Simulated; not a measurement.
Reactions of C3H6OSSi, SMILES `C=C[SiH2]C(=O)S`.

Isolated molecules relaxed with PBE0-D4/def2-TZVP; ΔE leaves out vibrations. CBS: MP2 limit from def2 TZ/QZ plus the TZ coupled-cluster correction, frozen cores. This one scheme is used for every species. Functionals use def2-TZVPP. Elements past krypton have def2 core potentials. For Ga, Ge, Te outer-core shells are correlated without core-valence functions, which leaves a few kJ/mol of doubt a bond. Scalar relativity is left out up to krypton. One conformer a species, not always the lowest.

```json
{"reaction": "`C=C[SiH2]C(=O)S` + H₂Te → `O=C(S)[TeH]` + `C=C[SiH3]`", "CCSD(T)/CBS(def2) (kcal/mol)": "?"}
{"reaction": "`C=C[SiH2]C(=O)S` + `[SiH3][O][GeH3]` → `C=C[SiH2][GeH3]` + `O=C(S)O[SiH3]`", "CCSD(T)/CBS(def2) (kcal/mol)": "2.0"}
{"reaction": "`C=C[SiH2]C(=O)S` + `[GaH3]` → `O=[C](S)[GaH2]` + `C=C[SiH3]`", "CCSD(T)/CBS(def2) (kcal/mol)": "-0.1"}
{"reaction": "`C=C[SiH2]C(=O)S` + `BN(B)C` → `BN(B)CC=C` + `O=C([SiH3])S`", "CCSD(T)/CBS(def2) (kcal/mol)": "6.6"}
{"reaction": "`C=C[SiH2]C(=O)S` + `[OH][GaH2]` → `C=C[O][GaH2]` + `O=C([SiH3])S`", "CCSD(T)/CBS(def2) (kcal/mol)": "15.6"}
```

Task: Fill in the missing values. (An estimate is asked.)

Result: the program gave: `C=C[SiH2]C(=O)S` + H₂Te → `O=C(S)[TeH]` + `C=C[SiH3]`: +1.4 kcal/mol.

Largest T1 diagnostic: 0.017, for `O=C([SiH3])S`.

Wall times of runs on species here (3 to 15 atoms): PBE0-D4/def2-TZVPP single point (14 runs), 0.25 to 4 s each; PBE0-D4/def2-TZVP vibrational analysis (12 runs), 1.5 s to 3.9 min each. They ran on 2 to 4 threads of various AMD EPYC, Arm Neoverse and Intel Xeon processors (where recorded). Some hosts were shared, so the times are rough. The program was a development build.
